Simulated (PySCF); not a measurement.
**C₆ coefficients of unlike pairs at BP86**

Calculated with PySCF 2.14 from the dipole response of each species, C₆(A,B) = (3/π) ∫ α_A(iu) α_B(iu) du, in atomic units, from isotropic polarisabilities. For ions this is the dispersion term alone; charge-induced terms of lower order in 1/R come first.

```
species                configuration                                                                                    basis      relativity  α (bohr³)  C₆ (like pair)
     Zr            [Kr] 4d2 5s2 (3F)  aug-cc-pwCVTZ-DK with one added diffuse shell each of s, p, d, f, g type (12s11p9d5f4g)   spin-free X2C      117.1            1610
     Cl            [Ne] 3s2 3p5 (2P)                                                            aug-cc-pCVQZ-DK (10s9p7d5f3g)   spin-free X2C      15.79           101.0
    Rn⁺  [Xe] 4f14 5d10 6s2 6p5 (2P)                                              aug-cc-pV5Z-PP with ECP60MDF (8s8p6d4f3g2h)  core potential      22.52           228.4
```

Estimate C₆ for Rn⁺ with Zr.

The integral gives 514.9. The combination rule 2 C_A C_B / (C_A α_B/α_A + C_B α_A/α_B) gives 491.3 and the geometric mean 606.5.

No spin-orbit coupling is included.

The other pairs:

```
   pair     C₆
Rn⁺, Cl  151.4
 Cl, Zr  351.3
```

Run times: 3 timed runs behind this needed 20 to 62 s of wall time each, on 1 to 2 threads of Arm Neoverse V1 or Arm Neoverse V2. The hosts were shared with other jobs, which can slow a run. Work shared with other runs, such as the integrals, isn't counted.
